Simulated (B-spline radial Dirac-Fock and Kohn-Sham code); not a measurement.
**Diagram lines of Lr³⁺**

System: lawrencium as Lr³⁺, [Rn] 5f13 7p1 (not the ground configuration).

Model: Dirac-Fock (average of configuration) total-energy differences with a finite nucleus, the Breit interaction including its frequency dependence, and self-energy and vacuum-polarisation corrections. Program: a radial finite-basis atomic code. A line energy is the difference of two single-hole energies; the list is a selection of electric-dipole transitions between resolved j subshells. No correlation.

```csv
line,energy (eV),wavelength (Å)
K-P3,152936.9,0.081069
K-P2,152915.8,0.081080
K-O3,152644.2,0.081224
K-O2,152527.6,0.081286
Kβ2',151430.4,0.081875
Kβ2'',150983.7,0.082118
Kβ1,147086.0,0.084294
Kβ3,145474.8,0.085227
Kα1,130598.8,0.094935
Kα2,123854.0,0.10011
L1-P3,30072.3,0.41229
L1-P2,30051.2,0.41258
Lγ4,29779.6,0.41634
L1-O2,29663.0,0.41798
L2-P1,29030.9,0.42708
Lγ6,28924.1,0.42865
L2-O1,28583.0,0.43377
Lγ3,28565.8,0.43403
Lγ2,28119.1,0.44093
Lγ1,27907.4,0.44427
Lγ5,26917.3,0.46061
Lβ3,24221.4,0.51188
Lβ1,23924.1,0.51824
Lβ4,22610.2,0.54836
L3-P1,22286.1,0.55633
Lβ5,22196.7,0.55857
L3-O4,22179.3,0.55901
Lβ7,21838.2,0.56774
Lβ2,21240.5,0.58372
Lη,21167.7,0.58572
```

Values without a named source are computed, but for edge energies of neutral atoms, which are taken from tables.
